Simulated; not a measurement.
All-electron atom: Tl6+ in [Xe] 4f14 5d7.

All-electron calculation, scalar-relativistic Kohn-Sham, PBE, spin-polarised, spherical densities, point nucleus; open shells are filled with parallel spins first (spin-orbit coupling, left out, can overturn this in heavy ions). Program: a radial shooting solver on a logarithmic mesh with Libxc functionals.

Energy parts (eV):
total: -550663.18
kinetic: 620493.21
electron-nucleus: -1367289.56
Hartree: 206351.63
exchange-correlation: -10218.46

Orbitals (lengths in bohr, moments of r in powers of bohr; <r^-3> diverges for s and p1/2; r(max) is where P^2 peaks):
orbital	occ.	eigenvalue (eV)	<r>	r(max)	<r^-3>	<r^4>
1s down	1	-85723.76	0.01631	0.01003	-	3.751e-07
1s up	1	-85723.76	0.01631	0.01003	-	3.751e-07
2s up	1	-15332.69	0.06873	0.05812	-	0.00005443
2s down	1	-15332.35	0.06873	0.05812	-	0.00005443
2p up	3	-13196.56	0.06235	0.04833	28150	0.00004488
2p down	3	-13196.29	0.06235	0.04833	28150	0.00004488
3s up	1	-3724.003	0.1775	0.1639	-	0.001958
3s down	1	-3723.872	0.1775	0.1639	-	0.001957
3p up	3	-3109.357	0.1793	0.1638	6502	0.002175
3p down	3	-3109.211	0.1793	0.1638	6502	0.002175
3d up	5	-2473.494	0.1624	0.1334	795.4	0.001670
3d down	5	-2473.248	0.1624	0.1334	795.3	0.001670
4s up	1	-896.5424	0.3915	0.3688	-	0.04309
4s down	1	-896.2227	0.3915	0.3688	-	0.04308
4p up	3	-695.0618	0.4175	0.3889	1588	0.05784
4p down	3	-694.7649	0.4175	0.3889	1587	0.05779
4d up	5	-459.1684	0.4396	0.3953	171.2	0.07845
4d down	5	-458.8221	0.4395	0.3954	171.2	0.07821
5s up	1	-214.1003	0.8696	0.8063	-	1.019
5s down	1	-212.0556	0.8667	0.8040	-	1.008
4f up	7	-198.0957	0.4667	0.3578	34.24	0.1346
4f down	7	-197.6365	0.4657	0.3578	34.32	0.1324
5p up	3	-158.1521	0.9854	0.8993	297.9	1.729
5p down	3	-155.7016	0.9828	0.8962	301.6	1.718
5d up	5	-93.5147	1.225	1.074	23.14	4.459
5d down	2	-90.8447	1.229	1.071	23.19	4.569
6s up	0	-73.4396	1.889	1.775	-	21.68
6s down	0	-71.8179	1.908	1.789	-	22.53
6p up	0	-58.4472	2.187	2.065	62.80	38.91
6p down	0	-57.2323	2.209	2.082	60.46	40.47

The highest occupied level is 5d down at -90.845 eV. The density falls to 0.001 e/bohr^3 at r = 2.77 bohr. Spin moment in Bohr magnetons: 3.

Run on one thread of a shared host, so times are rough (AMD EPYC 7R43 64-Core Processor): 0.31 s of CPU time, 0.31 s wall, 15 iterations on 2476 mesh points.
